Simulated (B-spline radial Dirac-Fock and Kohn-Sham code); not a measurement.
## The L3-M45M45 Auger spectrum of Fm³⁺

System: fermium as Fm³⁺, configuration 1s2 2s2 2p6 3s2 3p6 3d10 4s2 4p6 4d10 4f14 5s2 5p6 5d10 5f9 6s2 6p6 6d2 (an excited configuration).

Level of theory: relaxed Dirac-Fock hole states (ΔSCF) with Breit and QED corrections and a finite nucleus; a radial atomic solver. The two-hole levels come from diagonalising the Coulomb interaction among the jj configurations; intensities are independent-particle Coulomb rates. Kinetic energies are from the vacuum level. Correlation and solid-state effects are left out. Open outer shells are spectators and are not coupled to the holes.

```tsv
kinetic energy (eV)	J	leading jj holes (weight)	leading LS term (weight)	intensity (%)
11158.7	0	M4M4 (1.00)	³P0 (0.56)	0.5
11192.4	2	M4M4 (1.00)	³F2 (0.65)	2.7
11441.1	4	M4M5 (1.00)	¹G4 (0.83)	47.2
11442.1	1	M4M5 (1.00)	³P1 (1.00)	0.4
11448.5	2	M4M5 (1.00)	³P2 (0.51)	6.1
11462.3	3	M4M5 (1.00)	³F3 (1.00)	8.1
11679.4	0	M5M5 (1.00)	¹S0 (0.56)	1.4
11708.3	2	M5M5 (1.00)	¹D2 (0.48)	7.7
11720.3	4	M5M5 (1.00)	³F4 (0.83)	25.9
```

The strongest line, by its leading LS label ¹G4, lies at 11441.1 eV. The mean weight of the leading component is 1.00 in jj and 0.71 in LS coupling, so jj labels describe these levels better.

Values without a named source are computed, but for edge energies of neutral atoms, which are taken from tables.
